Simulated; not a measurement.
A nudged elastic band was laid between two geometries of CH3NO2Si (8 atoms, charge 0, multiplicity 1).

These are results of RKS PBE-D4/def2-SVP, not measurements.

```
movable images  : 5
climbing image  : yes
spring          : 5.0 eV/Å²
optimiser       : quadratic models (default)
start path      : IDPP
force threshold : 0.05 eV/Å
iteration limit : 41
end points      : relaxed
```

Initial state:

```xyz
8
Properties=species:S:1:pos:R:3
N -0.896 0.347 1.148
Si 0.425 -0.236 0.237
O 0.984 0.672 -1.198
C 0.418 -0.516 -1.596
O 0.241 -0.983 -2.685
H -1.807 0.564 0.740
H -0.807 0.662 2.116
H 1.534 -0.567 1.182
```

Final state:

```xyz
8
Properties=species:S:1:pos:R:3
N -0.896 0.346 1.149
Si 0.424 -0.236 0.237
O 0.983 0.673 -1.199
C 0.418 -0.517 -1.596
O 0.241 -0.984 -2.685
H -0.805 0.664 2.115
H -1.807 0.562 0.741
H 1.535 -0.565 1.181
```

Q: Which bonds break or form, and what moves?

A: No bond is made or broken. The dihedral H7–N1–Si2–O3 goes from -115 to 54°. The two ends are copies of one structure, up to a mirror image or an exchange of like atoms.

Q: What energy profile does the band end with?

A: It converged. The highest image is number 3 of 0 to 6, 6.3 kcal/mol above the ends, which have the same energy within 2 meV. A vibrational analysis at the climbing image gives one clearly imaginary mode, 332i cm⁻¹: a first-order saddle point.

| image | path coordinate (Å) | energy (kcal/mol) | dihedral H7–N1–Si2–O3 (°) |
| --- | --- | --- | --- |
| 0 | 0.00 | 0.0 | -115 |
| 1 | 0.65 | 1.1 | -165 |
| 2 | 1.30 | 4.1 | 154 |
| 3 | 1.95 | 6.3 | 119 |
| 4 | 2.52 | 4.5 | 96 |
| 5 | 3.08 | 1.3 | 73 |
| 6 | 3.65 | 0.0 | 54 |

Q: What is the geometry of the highest image?

A: 
```xyz
8
Properties=species:S:1:pos:R:3
N -0.776 0.526 1.272
Si 0.530 -0.088 0.308
O 0.583 0.574 -1.350
C 0.390 -0.780 -1.418
O 0.248 -1.521 -2.348
H -1.275 1.330 0.871
H -1.463 -0.150 1.620
H 1.855 0.051 0.989
```

Q: What are the harmonic wavenumbers there?

A: 332i, 154, 240, 394, 427, 433, 529, 664, 729, 770, 823, 870, 1067, 1484, 1895, 2183, 3460, 3552 cm⁻¹.

Run time: 4.9 min on 1 CPU thread of a shared host.
